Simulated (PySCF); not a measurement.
# At₂ and its ions

PBE0; At def2-SVP with ECP60; scalar-relativistic core potentials (PySCF 2.14). Neutral (UKS): singlet (closed shell), Re = 2.874 Å, ωe = 158 cm⁻¹, De = 1.70 eV, HOMO -6.94 eV, LUMO -3.88 eV.

At₂⁺ (UKS): doublet (π ↑), Re = 2.788 Å, ωe = 178 cm⁻¹, De = 2.66 eV to At⁺ + At. The energies at the minima are -525.00511 hartree for At2 and -524.67354 for At₂⁺.

Q: Work out the adiabatic ionisation energy, without and with harmonic zero-point energies (1 hartree = 27.2114 eV, 1 eV = 8065.5 cm⁻¹), and the change of the bond length.

A: At PBE0: 0.33157 hartree = 9.022 eV between the minima; the zero-point term (178.0 − 158.0)/2 cm⁻¹ = +0.001 eV makes it 9.024 eV. Re changes by -8.6 pm against the neutral. Minus the HOMO energy is 6.94 eV, -2.08 eV from the value between the minima; self-interaction puts the Kohn–Sham level too high, less so with exact exchange. The electron leaves a π orbital, and the shorter bond of the ion fits an antibonding orbital, or a change in how ionic the bond is.

These are scalar-relativistic numbers at best; spin–orbit coupling would shift them, the dissociation energy most. States were picked by a PBE0 search and need not be the measured ground states.
